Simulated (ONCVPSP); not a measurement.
**Building the ONCV potential for Ce (Z = 58) (PBE, non-relativistic).**

```
Element                 : cerium (Ce)
Generator               : ONCVPSP 4.0.1
Type                    : optimised norm-conserving Vanderbilt (ONCV)
Functional              : PBE
Relativity              : non-relativistic
Frozen core             : [Kr] 4d10
Valence charge          : 12
Reference configuration : 4f1 5s2 5p6 5d1 6s1.5 6p0.5
Partial waves           : 5s+6s: rc 2.20 bohr, ncon 4, nbas 8, qcut 5.4 1/bohr, 2 projectors; 5p+6p: rc 3.15 bohr, ncon 4, nbas 7, qcut 3.9 1/bohr, 2 projectors; 5d: rc 3.75 bohr, ncon 4, nbas 9, qcut 3.4 1/bohr, 2 projectors, debl 3.3 Ha; 4f: rc 1.30 bohr, ncon 3, nbas 7, qcut 14.8 1/bohr, 2 projectors, debl 3.8 Ha
Local potential         : polynomial inside 1.20 bohr (lpopt 5, dvloc0 1 Ha)
Core correction         : none
```

All-electron outer shells of the reference configuration (PBE, non-relativistic, ld1.x):

```csv
shell,level (eV),outermost node (bohr),outermost maximum (bohr)
4p,-205.89,0.34,0.63
4d,-114.61,0.31,0.66
5s,-37.68,0.79,1.44
5p,-23.55,0.82,1.57
4f,-9.42,–,0.69
5d,-4.12,0.92,2.10
6s,-3.79,1.90,3.91
6p,-1.67,2.18,4.90
```

What the tests gave:

* Cutoffs needed: 81 Ha and 91 Ha (the cutoffs (Ha) at which the residual kinetic energy of the hardest occupied pseudo-wave falls to 1 and 0.1 mHa per electron)
* Ghost test: ghosts flagged at negative energy: s at -151.1 eV; GHOST(+) flagged for p at 24.9 eV, d at 68.7 eV; a true bound ghost makes a file unfit for plane-wave use
* Largest excitation error: +235 meV (all-electron minus pseudo) for 4f0 5s2 5p6 5d2 6s2 6p0, out of 4 test configurations

Generation and tests took about 8.5 s on one core of a shared server CPU.
